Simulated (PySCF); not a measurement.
A calculated (B3LYP, PySCF 2.14, cc-pVDZ-X2C, the spin-free X2C one-electron Hamiltonian (Gaussian nucleus)) atom or ion has these occupied shells.

```
shell  electrons  orbital energy (eV)  rms radius, mean of both spins (bohr)
 1s β          1            -106677.8                                 0.0161
 1s α          1            -106677.8                                 0.0161
 2s α          1             -19724.4                                 0.0650
 2s β          1             -19724.4                                 0.0650
 2p α          3             -16694.3                                 0.0608
 2p β          3             -16694.3                                 0.0608
 3s α          1              -4936.2                                  0.166
 3s β          1              -4936.2                                  0.166
 3p α          3              -4080.3                                  0.170
 3p β          3              -4080.2                                  0.170
 3d α          5              -3243.8                                  0.156
 3d β          5              -3243.8                                  0.156
 4s α          1              -1235.0                                  0.359
 4s β          1              -1235.0                                  0.359
 4p α          3              -952.13                                  0.385
 4p β          3              -952.12                                  0.385
 4d α          5              -638.04                                  0.405
 4d β          5              -638.03                                  0.405
 4f α          7              -306.75                                  0.410
 4f β          7              -306.74                                  0.410
 5s α          1              -267.77                                  0.758
 5s β          1              -267.73                                  0.758
 5p α          3              -181.17                                  0.851
 5p β          3              -181.14                                  0.851
 5d α          5              -82.500                                   1.03
 5d β          5              -82.463                                   1.03
 6s α          1              -42.445                                   1.70
 6s β          1              -42.303                                   1.70
 6p α          3              -21.552                                   2.09
 6p β          3              -21.267                                   2.09
 7s α          1               -4.362                                   4.65
 7s β          1               -4.163                                   4.65
 6d α          1               -3.126                                   3.81
```

Q: Name the element and its charge.

A: Ac (actinium, neutral), in [Rn] 6d1 7s2, 2D determinant.
